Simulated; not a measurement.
Trial structure: C2H4F2Si2 (intended: SMILES F[SiH2]C1=C[Si@@H]1F), H9 moved onto Si5.

```xyz
10

F      2.5484     1.1171    -1.1569
Si     1.8706     0.0435    -0.0475
C      0.0749     0.4043     0.1343
C     -0.9547     1.3580     0.5074
Si    -1.5444    -0.1812    -0.0089
F     -1.8401    -1.2917     1.2249
H      2.0440    -1.3351    -0.5283
H      2.5338     0.1985     1.2555
H     -2.9584     0.2178     0.0378
H     -1.7740    -0.5314    -1.4183
```
Charge 0, spin multiplicity 1.

### Question
Describe the outcome of relaxing it with PBE0/def2-TZVP, restricted.

### Answer
After 48 energy evaluations the energy has fallen by 109.5 kcal/mol and it rearranges, SMILES F[SiH2]C#C[SiH2]F. Against the start: No longer counted as bonds: C3–Si5 (1.73 → 3.04 Å). The end point (C2): very flat minimum (lowest mode 17 cm⁻¹; its symmetry is not resolved).

Final geometry:
```xyz
10

F      2.7274     1.8592    -0.3815
Si     2.4069     0.3230    -0.1012
C      0.5992     0.0939    -0.0298
C     -0.5995    -0.0915     0.0310
Si    -2.4031    -0.3580     0.0709
F     -2.8811    -0.4656     1.5879
H      2.9595    -0.4784    -1.2132
H      2.9987    -0.0499     1.2005
H     -3.0817     0.7962    -0.5542
H     -2.7263    -1.6291    -0.6103
```

The intended structure (SMILES F[SiH2]C1=C[Si@@H]1F) lies 4.07 kcal/mol higher at this level. Bonds are judged by distance (1.2 times the sum of covalent radii, 1.32 for bridging hydrogen, 1.5 where pieces are held stiffly; atoms across a flat four-ring of two O, N, S or halogen bridges, and doubly bridged s-block atoms, are not joined).
